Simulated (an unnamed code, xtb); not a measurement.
Two structures of C2H4ClGa

Structure a is a singlet given by its coordinates and structure b is `C=[CH][GaH][Cl]`, a singlet. Both are isolated molecules in the gas phase, relaxed with r2SCAN-D4/def2-SVP; the shapes shown needn't be the lowest conformers.

a (Å):

```xyz
8

C     0.1209   -0.1944    2.3508
C     1.2726   -0.7523    1.5542
Cl    0.6382   -2.0312    0.3211
Ga    2.4223   -2.3479    2.2620
H    -0.3722   -0.9638    2.9684
H     0.5198    0.5749    3.0352
H    -0.6548    0.2839    1.7273
H     1.7512    0.0083    0.9169
```

Close contacts (Å): C1–C2 1.51, C2–Cl3 1.89, C2–Ga4 2.09, Cl3–Ga4 2.66, C1–H5 1.10, C1–H6 1.10, C1–H7 1.10, C2–H8 1.10.

b (Å):

```xyz
8

C    -0.4497   -0.7554   -1.6098
C    -0.9967   -0.6392   -0.3874
Cl    2.1068    0.4373    0.5871
Ga    0.0550   -0.0175    1.1161
H    -2.0552   -0.9048   -0.2593
H     0.6027   -0.5034   -1.7924
H    -0.3101    0.2077    2.6078
H    -1.0249   -1.1050   -2.4775
```

Runs give these differences E(b) − E(a): GFN2-xTB −3.2 kJ/mol; HF/STO-3G −202.2 kJ/mol (at GFN2-xTB geometries); r2SCAN-D4/def2-SVP//GFN2-xTB −104.8 kJ/mol.

Task: Estimate E(b) − E(a) at the level CCSD(T)/def2-SVP + ΔMP2/def2-TZVPP.

Result: Calculated at CCSD(T)/def2-SVP + ΔMP2/def2-TZVPP: E(b) − E(a) = −109.2 kJ/mol, so structure b lies lower.

The same difference at several levels:

| level | geometry | E(b) − E(a) (kJ/mol) | departure from the last row (kJ/mol) | job, with rough time for the two |
| --- | --- | --- | --- | --- |
| GFN2-xTB | GFN2-xTB | −3.2 | +106.0 | optimisation |
| HF/STO-3G | GFN2-xTB | −202.2 | −92.9 | single point, 1.4 s |
| r2SCAN-D4/def2-SVP//GFN2-xTB | GFN2-xTB | −104.8 | +4.4 | single point, 3.9 s |
| r2SCAN-D4/def2-SVP | r2SCAN-D4/def2-SVP | −104.5 | +4.7 | optimisation, 38 s |
| HF/def2-SVP | r2SCAN-D4/def2-SVP | −136.3 | −27.1 | part of the CCSD(T) run |
| MP2/def2-SVP | r2SCAN-D4/def2-SVP | −126.9 | −17.7 | part of the CCSD(T) run |
| CCSD(T)/def2-SVP | r2SCAN-D4/def2-SVP | −115.5 | −6.3 | single point |
| CCSD(T)/def2-SVP + ΔMP2/def2-TZVPP | r2SCAN-D4/def2-SVP | −109.2 |  | single point, 23 s |

The levels shown agree on the order. The largest departure from CCSD(T)/def2-SVP + ΔMP2/def2-TZVPP is that of GFN2-xTB, 106.0 kJ/mol. The last row adds to CCSD(T) the change of the MP2 difference between the two basis sets, here +6.3 kJ/mol.

With harmonic frequencies from r2SCAN-D4/def2-SVP (ideal gas, rigid rotor, one conformer each, 298.15 K, 1 atm): on the last row, ΔE + ΔZPE = −120.5, ΔH = −119.8, ΔG = −120.9 kJ/mol.

The correlated steps freeze 16 core orbitals; the filled d shell of Ga is correlated, in a basis made for valence electrons. Mirror images aren't counted in ΔG. Programs: unnamed code, xtb 6.7.1; the last row on 2 threads of Arm Neoverse V1 on a shared host.
